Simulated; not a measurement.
The numbers below are computed, except where a source is named.
Problem. Coulomb parameter of the 5f shell of the nobelium ion No2+ in the model configuration [Rn] 5f13 7s1, as a second difference U = [E(n + 0.5) + E(n - 0.5) - 2 E(n)] / (0.5)^2 with all orbitals relaxed. "Bare": the charge of the atom changes with n. "Screened": the 7s shell takes up the change at fixed total charge, which measures U(5f,5f) + U(7s,7s) - 2 U(5f,7s). Level of theory: Dirac Kohn-Sham, PBE, spin-unpolarised, spherical densities, finite nucleus; open shells are shared between the two j in proportion to 2j + 1; Fermi nuclear charge, rms radius 5.9 fm (estimated from 0.836 A^(1/3) + 0.57 fm) (a radial shooting solver on a logarithmic mesh with Libxc functionals). Estimate both.

Solution. U(bare) = 15.499 eV, U(screened by 7s) = 4.927 eV.

Cost: 5 timed runs behind this took 0.22 to 0.23 s of wall time each (median 0.22 s), on one thread (processor not recorded).
